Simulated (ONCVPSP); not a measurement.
Plane-wave convergence, ONCV potential for silicon

Si (Z = 14), optimised norm-conserving Vanderbilt (ONCV), made with ONCVPSP 4.0.1 (LDA (Perdew-Zunger), scalar-relativistic). Core [Ne], reference 3s1.5 3p2.5. Waves: 3s: rc 1.50 bohr, ncon 4, nbas 9, qcut 3.9 1/bohr, 2 projectors, debl 3.7 Ha; 3p: rc 1.65 bohr, ncon 4, nbas 7, qcut 5.2 1/bohr, 2 projectors, debl 0.3 Ha. Local part: polynomial inside 1.15 bohr (lpopt 5, dvloc0 3 Ha). Core correction: Teter function fitted to the true core (icmod 2), fcfact 0.5.

**Question.** For each optimised wave give the share of its norm inside rc, the residual kinetic energy above qcut (Ha) and the cutoffs (Ha) for errors of 10, 1, 0.1 and 0.01 mHa per electron.

**Answer.**

| wave | norm inside rc | residual KE | 10 mHa | 1 mHa | 0.1 mHa | 0.01 mHa |
| --- | --- | --- | --- | --- | --- | --- |
| 3s | 0.222 | 1.1e-03 | 5.0 | 7.7 | 20.8 | 54.7 |
| s projector 2 | 0.103 | 4.9e-02 | 12.3 | 79.6 | 136.3 | 174.1 |
| 3p | 0.165 | 5.3e-05 | 2.2 | 3.4 | 7.9 | 48.0 |
| p projector 2 | 0.061 | 2.2e-04 | 1.9 | 3.2 | 18.4 | 61.5 |

The occupied waves need 7.7 Ha and 21 Ha for 1 and 0.1 mHa. The cutoffs count occupied waves only; projector 2 of the s channel, the hardest unoccupied one, needs 80 Ha at the loose tolerance.

The ONCVPSP run behind this took 2.6 s of wall time on one thread (processor not recorded).
